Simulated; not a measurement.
Species: the aluminium ion Al+. Configuration: [He] 2s1.75 2p6 3s2 3p0.25 (fractional occupations, a model configuration).

Method: scalar-relativistic Kohn-Sham, r2SCAN, spin-polarised, spherical densities, finite nucleus; open shells are filled with parallel spins first; meta-GGA in the generalised Kohn-Sham scheme; Fermi nuclear charge, rms radius 3.061 fm; computed with a radial shooting solver on a logarithmic mesh with Libxc functionals.

Energy parts (eV):
total: -6572.592
kinetic: 6585.162
electron-nucleus: -15586.029
Hartree: 2921.321
exchange-correlation: -493.046

Orbitals (lengths in bohr, moments of r in powers of bohr; <r^-3> diverges for s and p1/2; r(max) is where P^2 peaks):
| orbital | occ. | eigenvalue (eV) | <r^4> | r(max) | <r^-3> |
|---|---|---|---|---|---|
| 1s up | 1 | -1536.428 | 0.0009852 | 0.07836 | - |
| 1s down | 1 | -1535.995 | 0.0009853 | 0.07838 | - |
| 2s up | 1 | -124.9840 | 0.3897 | 0.4939 | - |
| 2s down | 0.75 | -124.0341 | 0.3930 | 0.4943 | - |
| 2p up | 3 | -84.7605 | 0.4503 | 0.4272 | 36.47 |
| 2p down | 3 | -83.8943 | 0.4555 | 0.4271 | 36.45 |
| 3s up | 1 | -16.0957 | 63.55 | 1.979 | - |
| 3s down | 1 | -15.6827 | 62.71 | 1.970 | - |
| 3p up | 0.25 | -9.7124 | 132.4 | 2.310 | 2.114 |
| 3p down | 0 | -9.3446 | 123.8 | 2.314 | 2.146 |

The highest occupied level is 3p up at -9.712 eV. The spin density at the nucleus is 12.56 e/bohr^3 (1s 0.37, 2s 12.24, 3s -0.05). Summed over all electrons, <r^2> = 18.22 bohr^2, which gives a Langevin (diamagnetic) susceptibility term of -14.4 x 10^-6 cm^3/mol. The density falls to 0.001 e/bohr^3 at r = 3.95 bohr. Spin moment in Bohr magnetons: 0.5. The electron density at the nucleus is 1494 e/bohr^3 (large components only).

The calculation behind this took 0.2 s (wall time) on one thread (processor not recorded).
